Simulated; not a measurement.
Two structures of CH8BNO2, singlet, reached by relaxing down either side of one saddle point (PBE0-D4/def2-TZVP). Energies are electronic, without zero-point energy. Basis: def2-TZVPP and def2-QZVPP; cores frozen in the correlated methods. Extrapolation: Hartree–Fock as exp(−7.88 √X), correlation as X^−2.97. First:

B1  (0.445, -1.586, -0.253)
N2  (1.502, -0.666, -0.426)
O3  (0.605, -2.858, -0.741)
O4  (-0.743, -1.281, 0.375)
H5  (-0.485, 1.812, -0.551)
C6  (-0.934, 2.160, 0.380)
H7  (2.356, -0.939, -0.878)
H8  (1.499, 0.274, -0.079)
H9  (-0.175, -3.392, -0.579)
H10  (-0.807, -0.375, 0.678)
H11  (-0.307, 1.887, 1.230)
H12  (-1.926, 1.721, 0.493)
H13  (-1.029, 3.245, 0.351)
(Å)

Second:

B1  (-0.224, -0.369, 0.011)
N2  (1.445, 0.012, -0.289)
O3  (-0.523, -1.222, -1.099)
O4  (-0.155, -1.078, 1.260)
H5  (1.806, 0.735, 0.324)
C6  (-0.991, 1.041, 0.006)
H7  (1.566, 0.295, -1.255)
H8  (1.972, -0.841, -0.131)
H9  (-0.650, -2.117, -0.780)
H10  (-0.629, -0.624, 1.955)
H11  (-0.626, 1.748, 0.762)
H12  (-2.056, 0.881, 0.204)
H13  (-0.933, 1.540, -0.967)
(Å)

Task: Which bonds change from the first to the second?

Result: BNH₄O₂ ([NH2][B]([OH])[OH]) + CH₄ → CH₅BO₂ ([CH3][B]([OH])[OH]) + NH₃ (still joined by a long B–N bond); bonds formed: B1–C6, N2–H5; bonds broken: H5–C6; bonds weakened to dative contacts: B1–N2.

Task: Give the saddle point's structure and its height above each. (To be estimated.)

Result: Computed: 279.6 kJ/mol above the first and 191.2 kJ/mol above the second (CCSD(T) at an estimated basis limit (MP2 extrapolated from triple and quadruple zeta, plus CCSD(T) − MP2 in triple zeta)).
```csv
atom,x (Å),y (Å),z (Å)
B1,0.0242,-0.6258,-0.0401
N2,1.4936,-0.0962,-0.2547
O3,-0.4146,-1.2663,-1.1961
O4,-0.2724,-1.2343,1.1896
H5,0.5898,0.7933,-0.1519
C6,-0.7772,1.1469,0.0357
H7,1.8872,-0.3071,-1.1611
H8,2.1485,-0.2666,0.4940
H9,-1.2316,-1.7426,-1.0381
H10,-0.2287,-0.6446,1.9419
H11,-0.6737,1.7493,0.9453
H12,-1.7620,0.6792,0.0682
H13,-0.7830,1.8147,-0.8326
```

T1 diagnostic: at most 0.011.

Labels in which every atom is bracketed show which atoms are joined, not bond orders.

For scale, one of the runs: CCSD(T)/def2-TZVPP, 267 basis functions, launched by `dft run in.yaml --threads 8 --pin off --events-out ev --progress --plain --max-ram 19148MiB`. Time: 2 min of wall clock on 8 CPU threads of a Oxide Virtual Turin-like; the host was shared. Peak host memory: 7.4 GiB.
